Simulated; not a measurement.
Values are calculated unless marked as measured or tabulated.
All-electron atom: Bk in [Hg] 5f9 6p4 7s2 7p2 (not the ground configuration).

Code: a radial shooting solver on a logarithmic mesh with Libxc functionals. Model: Dirac Kohn-Sham, PBEsol, spin-unpolarised, spherical densities, finite nucleus; open shells are shared between the two j in proportion to 2j + 1; Fermi nuclear charge, rms radius 5.82 fm (estimated from 0.836 A^(1/3) + 0.57 fm).

Energy parts (hartree):
total: -32189.4024
kinetic: 40581.0188
electron-nucleus: -84135.8681
Hartree: 11885.9667
exchange-correlation: -520.5198

Orbitals (lengths in bohr, moments of r in powers of bohr; <r^-3> diverges for s and p1/2; r(max) is where P^2 peaks):
orbital      occ.  eigenvalue (hartree)  <r^-3>    r(max)      <r>
1s1/2           2             -4838.758       -  0.007364  0.01261
2s1/2           2             -922.6946       -   0.04473  0.05204
2p1/2           2             -892.6675       -   0.03138  0.04177
2p3/2           4             -709.1545   42890   0.04099  0.05271
3s1/2           2             -237.0825       -    0.1266   0.1358
3p1/2           2             -223.0943       -    0.1167   0.1271
3p3/2           4             -180.2279   10890    0.1357   0.1467
3d3/2           4             -158.0016    1949    0.1038   0.1261
3d5/2           6             -149.5743    1452    0.1088   0.1317
4s1/2           2             -62.47749       -    0.2810   0.2937
4p1/2           2             -56.01402       -    0.2763   0.2910
4p3/2           4             -44.53882    2959    0.3124   0.3289
4d3/2           4             -34.25018   503.0    0.2993   0.3234
4d5/2           6             -32.17983   363.7    0.3095   0.3345
4f5/2           6             -18.62211   92.81    0.2598   0.3190
4f7/2           8             -18.05881   86.22    0.2642   0.3243
5s1/2           2             -14.45437       -    0.5755   0.6020
5p1/2           2             -11.83261       -    0.5886   0.6219
5p3/2           4              -8.94217   741.0    0.6618   0.7025
5d3/2           4              -5.09044   106.6    0.7054   0.7744
5d5/2           6              -4.66059   75.68    0.7288   0.8023
6s1/2           2              -2.36554       -     1.211    1.318
6p1/2     1.33333              -1.58033       -     1.310    1.458
6p3/2     2.66667              -1.10106   116.9     1.508    1.696
5f5/2     3.85714              -0.53595   9.876    0.8878    1.159
5f7/2     5.14286              -0.47914   8.900    0.9059    1.193
7s1/2           2              -0.28197       -     2.967    3.372
6d3/2           0              -0.25173   8.542     1.994    2.500
6d5/2           0              -0.21849   5.730     2.095    2.645
7p1/2    0.666667              -0.13750       -     3.589    4.187
7p3/2     1.33333              -0.09176   11.11     4.221    4.933

The highest occupied level is 7p3/2 at -2.497 eV. The configuration is held as typed, so some empty levels lie below it. The electron density at the nucleus is 9.44e+06 e/bohr^3.

Time and hardware: the run behind this took 0.17 s of wall time on one thread (processor not recorded).
